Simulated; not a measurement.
Reaction (redistribution): `[CH3][Al]([OH])[O][SiH3]` + `O=CB[SiH2]F` → `[CH3][Al]([OH])[SiH2]F` + `O=CBO[SiH3]`

Gas-phase electronic energies from the program, PBE0-D4/def2-TZVP geometries. CBS: MP2 limit from def2 TZ/QZ plus the TZ coupled-cluster correction, frozen cores. DFT in def2-TZVPP. One conformer a species, not always the lowest. Close contacts that the SMILES don't draw, and that count in the energies: B···O 1.95 Å in `O=CB[SiH2]F`.

**Question.** Is it downhill or uphill in electronic energy at CCSD(T)/CBS, and by how much? (Estimate.)

**Answer.** Computed: Uphill: ΔE = +3.0 kcal/mol.

**Question.** What do these levels give: PBE-D4, BLYP-D4, r2SCAN-D4, r2SCAN, PBE0, CCSD(T)/def2-SVP, HF/def2-TZVPP, CCSD/def2-TZVPP, CCSD(T)/def2-TZVPP, HF/def2-QZVPP, SCS-MP2/def2-QZVPP, MP2/CBS(def2)? (An estimate is asked.)

**Answer.** The program gave: PBE-D4 3.0, BLYP-D4 3.4, r2SCAN-D4 5.9, r2SCAN 5.9, PBE0 2.2, CCSD(T)/def2-SVP -1.0, HF/def2-TZVPP 0.1, CCSD/def2-TZVPP 2.3, CCSD(T)/def2-TZVPP 2.9, HF/def2-QZVPP 0.3, SCS-MP2/def2-QZVPP 3.8, MP2/CBS(def2) 4.9 kcal/mol.

Largest T1 diagnostic among the species: 0.019.

From r2SCAN to r2SCAN0 (25 % exact exchange), in def2-TZVPP and without D4, ΔE moves by −1.6 kcal/mol. Leaving LDA and LC-ωPBE aside and taking each functional with its dispersion term where it has one, the values, not all of them listed here, spread over 4.3 kcal/mol, from BHLYP-D4 to r2SCAN-D4.

Wall-clock times of runs on species here (9 to 12 atoms): BLYP-D4/def2-TZVPP single point (4 runs), 1.1 to 3.2 s each; BHLYP-D4/def2-TZVPP single point (4 runs), 1.6 to 4.6 s each; MP2/def2-QZVPP single point (4 runs), 18 to 34 s each; CCSD(T)/def2-TZVPP single point (4 runs), 97 s to 2.9 min each. They ran on 2 to 4 threads of Arm Neoverse V1 or Intel Xeon at 2.6 GHz (where recorded). Some hosts were shared, so the times are rough. The program was a development build.
